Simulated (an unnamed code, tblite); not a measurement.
Forces on nido-2-CB5H9 (Me for H, site c on C) (C2H11B5) at its PBE-D4/def2-SVP geometry. The state is a singlet with charge 0.

The xTB rows come from tblite. Another isomer (singlet) lies 0.32 eV lower at PBE0-D4/def2-TZVP; other spin states weren't run for this one.

GFN1-xTB (tblite), largest force 1.78 eV/Å:

```xyz
18
positions Å, forces eV/Å
B     0.043    1.097    0.750    0.008    0.361    1.021
B    -0.441   -0.005   -1.779   -0.240   -0.348   -1.162
B    -0.043    1.563   -0.955    0.146    1.173   -0.363
B     0.795    0.081   -0.538    1.573    0.036   -0.830
B    -0.526   -1.144   -0.427   -0.333   -0.981    0.316
C    -0.142   -0.414    0.857   -0.237    0.005    0.104
C     0.381   -1.176    2.055    0.010   -0.307    0.583
H    -0.455   -1.335    2.769    0.375    0.090   -0.357
H     1.171   -0.622    2.600   -0.343   -0.229   -0.346
H     0.771   -2.178    1.785   -0.152    0.514    0.043
H     0.512    1.864    1.559   -0.229   -0.487   -0.399
H    -0.361   -0.274   -2.951   -0.032    0.091    0.591
H     0.365    2.585   -1.450   -0.181   -0.496    0.283
H     1.971   -0.119   -0.727   -0.695    0.095    0.155
H    -0.554   -2.333   -0.646    0.058    0.639    0.192
H    -0.910    1.778    0.035    0.075   -0.026    0.079
H    -1.074    1.189   -1.745    0.136   -0.053    0.034
H    -1.503   -0.558   -1.192    0.062   -0.077    0.052
```

GFN2-xTB (tblite), largest force 1.10 eV/Å:

```
B 0.024 0.500 0.400
B -0.527 -0.042 -0.638
B -0.333 0.720 -0.237
B 0.767 0.205 -0.761
B -0.248 -0.569 -0.161
C 0.369 -0.106 0.022
C -0.052 -0.277 0.555
H 0.421 0.051 -0.306
H -0.407 -0.288 -0.357
H -0.185 0.576 0.096
H -0.288 -0.656 -0.331
H 0.035 0.054 0.670
H -0.122 -0.565 0.345
H -0.704 0.021 0.300
H 0.054 0.691 0.377
H 0.390 -0.078 0.013
H 0.427 -0.120 0.021
H 0.379 -0.119 -0.009
```

PBE-D4/def2-TZVP (unnamed code), largest force 0.35 eV/Å:

```
B 0.065 0.063 0.065
B -0.064 -0.020 -0.090
B -0.031 0.104 -0.024
B 0.134 0.023 -0.109
B 0.022 -0.107 -0.024
C -0.053 0.076 -0.119
C 0.055 -0.121 0.204
H 0.204 0.045 -0.186
H -0.196 -0.127 -0.158
H -0.096 0.262 0.045
H -0.126 -0.210 -0.236
H -0.020 0.073 0.343
H -0.115 -0.298 0.149
H -0.341 0.063 0.044
H 0.012 0.336 0.051
H 0.186 -0.074 -0.026
H 0.163 -0.075 0.063
H 0.201 -0.013 0.006
```

Wall time with 18 atoms in the input: PBE-D4/def2-TZVP single point in the unnamed code, 4.4 s on 4 threads, on Arm Neoverse V1. The hosts were shared with other jobs. The unnamed code was a development build.
